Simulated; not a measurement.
Question: Excited configurations of Po37+: one electron is placed in a higher orbital outside [Kr] 4d10. The ground configuration is [Kr] 4d10 4f1. All-electron calculation, Dirac Kohn-Sham, PBE, spin-unpolarised, spherical densities, finite nucleus; open shells are shared between the two j in proportion to 2j + 1; Fermi nuclear charge, rms radius 5.5628 fm. Program: a radial shooting solver on a logarithmic mesh with Libxc functionals. Excitation = E - E(ground); binding = E(ion) - E, where the ion is the core of charge +38; n* = 38/sqrt(2 binding) in atomic units. These energies are relativistic, and a one-electron ion of charge +38 with no core already has n* below n in this formula (Dirac formula, point nucleus, mean over j: 5s 4.967, 5p 4.980, 5d 4.990, 5f 4.995, 6s 5.966, 6p 5.979, 6d 5.989, 6f 5.994, 7s 6.965, 7p 6.978, 7d 6.989). The quantum defect is therefore taken as that value minus n*, so that it holds no relativistic shift of the bare ion. Eigenvalue and <r> are those of j = l + 1/2.

outer orbital  excitation (eV)  binding (eV)     n*  quantum defect  eigenvalue (eV)  <r> (bohr)
5s                      286.63        1262.3  3.945           1.021          -1244.0      0.6240
5p                      387.77        1161.2  4.113           0.867          -1122.5      0.6664
5d                      510.79        1038.2  4.350           0.640          -1016.1      0.6851
6s                      749.95        799.02  4.959           1.007          -789.10      0.9789
6p                      802.14        746.82  5.129           0.850          -726.80       1.038
6d                      866.63        682.34  5.366           0.623          -670.62       1.074
6f                      927.35        621.62  5.622           0.372          -611.88       1.097
7s                      995.74        553.23  5.959           1.006          -546.38       1.409
7p                      1026.5        522.48  6.132           0.846          -509.63       1.484
7d                      1064.8        484.16  6.370           0.619          -476.27       1.538

Estimate the row for 5f.

Answer: excitation (eV) 627.00; binding (eV) 921.96; n* 4.616; quantum defect 0.379; eigenvalue (eV) -903.62; <r> (bohr) 0.6883. The Delta-SCF ionisation energy is 1549.0 eV (NIST Atomic Spectra Database: 1570 eV, theoretical). Self-interaction in the functional shifts the binding energies and quantum defects, so they are the method's values and not measured ones. Spin polarisation and multiplet splitting are left out, so open shells lie too high by an amount that depends on their filling. Sharing an open shell by 2j + 1 raises it above the true ground level by a part of the spin-orbit splitting, which enters the differences from NIST.

Beside tabulated values, note that spin-unpolarised runs miss the spin-polarisation part of the exchange energy of open shells.

Time and hardware: 13 timed runs behind this took 0.13 to 0.16 s of wall time each (median 0.16 s), on one thread of Arm Neoverse N1. The hosts were shared with other jobs, which can slow a run.
